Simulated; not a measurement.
Reaction: SiH2BrCl (SMILES Cl[SiH2]Br) → SiH2Br (SMILES Br[SiH2], doublet) + Cl (doublet) (the Cl-Si bond breaks)
Each species at its own B3LYP-D3(BJ)/def2-TZVP minimum.

Property: bond dissociation energy (electronic), in kcal/mol. UHF or UKS for unpaired electrons; spin-orbit terms are left out. Correlated methods leave the cores frozen (noble-gas shells, and filled d and f shells in the p block). No relativity. CBS(X,Y): correlation extrapolated as X^-3, Hartree-Fock from the larger set. A bracket is a step between two methods taken in the basis named. Spin-orbit terms, left out, reach several kcal/mol for Br and I, and more for heavier atoms.

CCSD(T)/CBS(def2-TZVPP,def2-QZVPP) + [CCSDT(Q) - CCSD(T)]/def2-SVP gives 112.5 kcal/mol.

### Question
How far off this value is PBE/def2-TZVPD, in which direction, and how far these levels: r2SCAN/def2-TZVPD, B3LYP/def2-TZVPD, PBE0/def2-TZVPD, wB97M-V/def2-TZVPD, CCSD(T)/CBS(def2-TZVPP,def2-QZVPP)?

### Answer
PBE gives 107.9 kcal/mol, 4.6 kcal/mol below it. Differences of the others: r2SCAN/def2-TZVPD -4.1; B3LYP/def2-TZVPD -8.4; PBE0/def2-TZVPD -4.7; wB97M-V/def2-TZVPD 0.2; CCSD(T)/CBS(def2-TZVPP,def2-QZVPP) 0.0 kcal/mol.
